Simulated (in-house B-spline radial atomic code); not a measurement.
A run on Dy⁻ that did not converge. Method: scalar-relativistic (X2C) PBE0, spin-polarised, spherical fractional occupations, Fermi nucleus of rms radius 5.2218 fm; computed with a B-spline radial code for spherical atoms.

Command:
```bash
python run_scf.py task.json out
```
Settings (nuclear radius in fm, mass in u):
```
Z                66
configuration    [Xe] 4f11 6s2
hamiltonian      x2c
method           pbe0
spin_polarised   True
nucleus          fermi
rms_radius       5.2218
atomic_mass      163.92918
speed_of_light   137.035999084
```

First and last ten iterations of the last attempt (damped for 15 steps, keeping 80 % of the old Fock matrix, then DIIS):
```
 iter        energy (Eh)    residual
    1      -12102.460733    7.79e-01
    2      -12100.818711    1.45e+00
    3      -12127.827542    9.26e-01
    4      -12142.620662    5.67e-01
    5      -12150.117416    3.58e-01
    6      -12153.580056    2.29e-01
    7      -12155.034970    1.43e-01
    8      -12155.617315    8.52e-02
    9      -12155.871155    6.03e-02
   10      -12156.010596    4.48e-02
  111      -12151.893916    1.96e-01
  112      -12151.858627    1.98e-01
  113      -12152.066789    1.90e-01
  114      -12152.070713    1.89e-01
  115      -12151.123759    1.89e-01
  116      -12151.169057    1.88e-01
  117      -12151.185251    1.87e-01
  118      -12151.160713    1.88e-01
  119      -12151.196211    1.86e-01
  120      -12155.776161    7.33e-02
 not converged after 120 iterations
```

The smallest residual met was 4.5e-02; the threshold is about 7e-07. No energy from this run should be used.Radii and densities under X2C are those of the two-component orbitals, without the picture-change correction, which makes inner s shells of heavy atoms about 5 % too small.

Run time: the calculation behind this lasted 4.5 s of wall time on one thread (processor not recorded).
